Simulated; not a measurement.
Relaxed structures of C2H4SSi, closed shell (PBE0-D4/def2-TZVP; forces vanish, vibrations not checked; lower isomers may exist, and structures with a doubtful reference or unclear bonds are left out; Å). Program: an electronic-structure code. Basis: def2-TZVPP. Cores are frozen in the correlated methods.

Rank them by CCSD(T) energy, lowest first, and give each one's height above the lowest. Links in brackets join atoms within 1.22 times the sum of their covalent radii (1.1 for two metals). (An estimate is asked for; the value comes from the calculation.)
A.
C₂H₄SSi ([SiH][C]1[CH2][SH]1)
```
8
angstrom
C -0.0652 0.8192 0.0141
S 1.0701 0.7956 1.4627
C 0.0908 -0.4809 0.6010
Si -0.1132 -2.1887 0.9907
H 2.2300 0.8557 0.7567
H 0.4489 1.0825 -0.9148
H -0.9384 1.4383 0.2216
H -1.1443 -2.3074 -0.1386
```
B.
C₂H₄SSi (C#CS[SiH3])
```
8
angstrom
C -0.2897 -2.2069 0.5707
S 1.0007 0.3192 1.0998
C 0.2396 -1.1451 0.7785
Si 0.0003 1.4446 -0.4416
H 0.3066 0.8609 -1.7682
H -1.4611 1.4376 -0.1992
H 0.5526 2.8164 -0.3234
H -0.7563 -3.1457 0.3884
```
C.
C₂H₄SSi ([CH3][S][C][SiH])
```
8
angstrom
C 0.0436 1.4347 -0.4218
S 0.8280 0.3562 0.8166
C 0.0851 -1.0584 0.7421
Si -0.7792 -2.5231 0.9412
H 0.1640 0.9927 -1.4093
H -1.0122 1.5457 -0.1806
H 0.5462 2.4022 -0.3777
H 0.1244 -3.1500 -0.1105
```
D.
C₂H₄SSi ([CH2][S][CH][SiH])
```
8
angstrom
C -0.0721 1.3917 -0.0526
S 1.0380 0.4121 0.5846
C 0.6254 -1.1963 0.5454
Si -1.0615 -1.8717 0.3666
H 1.5054 -1.7728 0.8206
H -0.9862 1.0323 -0.5082
H 0.1245 2.4508 0.0369
H -0.5862 -3.3205 0.4044
```

The calculation gives: B (0.00 kcal/mol), C (32.27 kcal/mol), D (42.09 kcal/mol), A (55.32 kcal/mol). Heights count from the lowest.

The T1 diagnostic stays at or below 0.029. The T1 diagnostic is large here, which may signal multireference character or strong orbital relaxation, so CCSD(T) is less sure. The restricted Hartree–Fock reference is unstable towards an unrestricted one at one or more of these structures.

For scale, one of the runs: CCSD(T)/def2-TZVPP, 202 basis functions, launched by `dft run in.yaml --threads 2 --pin off --events-out ev --progress --plain --max-ram 4352MiB`. Time: 100 s of wall clock on 2 CPU threads of an Arm Neoverse V1; the host was shared. Peak host memory: 2.4 GiB.
